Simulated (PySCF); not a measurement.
A series of related molecules.

All values: PBE0/pcSseg-1 (PySCF) at GFN2-xTB geometries, gas phase, one conformer each.

Question: Rank by HOMO–LUMO gap, highest first.
A. `Fc1ccc(-n2nccn2)cc1`
B. `Clc1ccc(-n2nccn2)cc1`
C. `CC(n1nccn1)(C)C`
D. `CCCn1ncc([SiH3])n1`

Answer: C (7.64 eV), D (7.29 eV), A (5.57 eV), B (5.40 eV).

Question: Rank by dipole moment, highest first.
A. `[CH3:1][CH2:2][CH2:3][n:4]1[n:5][cH:6][c:7]([C:8]([F:9])([F:10])[F:11])[n:12]1` with C1–C2–C3–N4 68°, C2–C3–N4–N5 84°
B. `[CH3:1][c:2]1[cH:3][cH:4][c:5](-[n:6]2[n:7][cH:8][cH:9][n:10]2)[cH:11][cH:12]1` with C4–C5–N6–N7 180°
C. `[F:1][c:2]1[cH:3][cH:4][cH:5][c:6](-[n:7]2[n:8][cH:9][cH:10][n:11]2)[cH:12]1` with C5–C6–N7–N8 180°
D. `CC(C)(C)n1nccn1`
E. `[Cl:1][c:2]1[cH:3][cH:4][c:5](-[n:6]2[n:7][cH:8][cH:9][n:10]2)[cH:11][cH:12]1` with C4–C5–N6–N7 180°
F. `[CH3:1][CH2:2][CH2:3][n:4]1[n:5][cH:6][c:7]([SiH3:8])[n:9]1` with C1–C2–C3–N4 67°, C2–C3–N4–N5 73°

Answer: A (3.35 D), E (2.00 D), C (1.77 D), F (1.00 D), D (0.61 D), B (0.45 D).

Question: Rank by the lowest IAO charge on any atom, highest value first.
A. `n1n(ncc1)-c1cc(ccc1)F`
B. `CCCn1nccn1`
C. `Clc1ccc(-n2nccn2)cc1`

Answer: C (-0.232 e), A (-0.267 e), B (-0.422 e).

All values together:

| SMILES | change | formula | μ (D) | HOMO (eV) | LUMO (eV) | lowest IAO charge (e) | highest IAO charge (e) | lowest Hirshfeld charge (e) | highest Hirshfeld charge (e) |
| --- | --- | --- | --- | --- | --- | --- | --- | --- | --- |
| CCCn1nccn1 | parent | C5H9N3 | 0.60 | -7.56 | 0.02 | -0.422 (C) | +0.172 (H) | -0.133 (N) | +0.105 (N) |
| Cc1ccc(-n2nccn2)cc1 | nPr replaced by p-tolyl | C9H9N3 | 0.45 | -6.61 | -1.09 | -0.426 (C) | +0.177 (H) | -0.116 (C/N) | +0.102 (N) |
| CCCn1ncc([SiH3])n1 | H replaced by SiH3 | C5H11N3Si | 1.00 | -7.57 | -0.27 | -0.422 (C) | +0.621 (Si) | -0.131 (N) | +0.316 (Si) |
| Fc1ccc(-n2nccn2)cc1 | nPr replaced by 4-FC6H4 | C8H6FN3 | 1.72 | -6.84 | -1.27 | -0.269 (F) | +0.293 (C) | -0.114 (N) | +0.101 (N) |
| Fc1cccc(-n2nccn2)c1 | nPr replaced by 3-FC6H4 | C8H6FN3 | 1.77 | -7.04 | -1.43 | -0.267 (F) | +0.304 (C) | -0.112 (N) | +0.102 (N) |
| Clc1ccc(-n2nccn2)cc1 | nPr replaced by 4-ClC6H4 | C8H6ClN3 | 2.00 | -6.84 | -1.44 | -0.232 (N) | +0.183 (H) | -0.113 (N) | +0.101 (N) |
| CCCn1ncc(C(F)(F)F)n1 | H replaced by CF3 | C6H8F3N3 | 3.35 | -8.26 | -0.69 | -0.423 (C) | +0.808 (C) | -0.122 (N) | +0.257 (C) |
| CC(C)(C)n1nccn1 | nPr replaced by tBu | C6H11N3 | 0.61 | -7.49 | 0.15 | -0.423 (C) | +0.171 (H) | -0.125 (C) | +0.109 (N) |

Conformers: `[CH3:1][CH2:2][CH2:3][n:4]1[n:5][cH:6][cH:7][n:8]1` with C1–C2–C3–N4 66°, C2–C3–N4–N5 77°; `[CH3:1][c:2]1[cH:3][cH:4][c:5](-[n:6]2[n:7][cH:8][cH:9][n:10]2)[cH:11][cH:12]1` with C4–C5–N6–N7 180°; `[CH3:1][CH2:2][CH2:3][n:4]1[n:5][cH:6][c:7]([SiH3:8])[n:9]1` with C1–C2–C3–N4 67°, C2–C3–N4–N5 73°; `[F:1][c:2]1[cH:3][cH:4][c:5](-[n:6]2[n:7][cH:8][cH:9][n:10]2)[cH:11][cH:12]1` with C4–C5–N6–N7 180°; `[F:1][c:2]1[cH:3][cH:4][cH:5][c:6](-[n:7]2[n:8][cH:9][cH:10][n:11]2)[cH:12]1` with C5–C6–N7–N8 180°; `[Cl:1][c:2]1[cH:3][cH:4][c:5](-[n:6]2[n:7][cH:8][cH:9][n:10]2)[cH:11][cH:12]1` with C4–C5–N6–N7 180°; `[CH3:1][CH2:2][CH2:3][n:4]1[n:5][cH:6][c:7]([C:8]([F:9])([F:10])[F:11])[n:12]1` with C1–C2–C3–N4 68°, C2–C3–N4–N5 84°.

Question: Give the shifts from the parent, `CCCn1nccn1`.

Answer: 
```
              SMILES  change in μ (D)  change in HOMO (eV)  change in LUMO (eV)
 Cc1ccc(-n2nccn2)cc1            -0.15                +0.95                -1.11
  CCCn1ncc([SiH3])n1            +0.40                -0.01                -0.29
 Fc1ccc(-n2nccn2)cc1            +1.12                +0.72                -1.29
 Fc1cccc(-n2nccn2)c1            +1.17                +0.52                -1.45
Clc1ccc(-n2nccn2)cc1            +1.40                +0.72                -1.46
CCCn1ncc(C(F)(F)F)n1            +2.75                -0.70                -0.71
     CC(C)(C)n1nccn1            +0.01                +0.07                +0.13
```

Run times: 8 timed runs behind this (PBE0/pcSseg-1 NMR shielding; inputs of 17 to 21 atoms) took 33 s to 2.7 min of wall time each (median 62 s), on one thread of various Arm Neoverse processors (where recorded). Some hosts were shared with other jobs.
